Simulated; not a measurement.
Coherent X-ray form factor from a spherical all-electron density. Calculated with a radial shooting solver on a logarithmic mesh with Libxc functionals: Dirac Kohn-Sham, HCTH/407, spin-unpolarised, spherical densities, point nucleus.

sin(theta)/lambda (1/angstrom)  f0 (electrons)
0.05                                    89.158
0.1                                     86.781
0.15                                    83.254
0.2                                     79.069
0.25                                    74.679
0.3                                     70.411
0.4                                     62.840
0.5                                     56.627
0.6                                     51.417
0.8                                     42.970
1                                       36.483
1.25                                    30.246
1.5                                     25.295
2                                       18.365

The species is in the configuration that NIST lists as its ground one. Which atom or ion scatters so?

Answer. The plutonium ion Pu4+, [Rn] 5f4. Extrapolating in s^2 from the first two rows gives f0(0) = 90.0, near the electron count 90; among species with that count, the fall with angle is slower the higher Z, and the table is that of Z = 94; from so few rows the species is fixed only to a neighbour or two.

Cost: the run behind this took 0.24 s of wall time on one thread (processor not recorded).
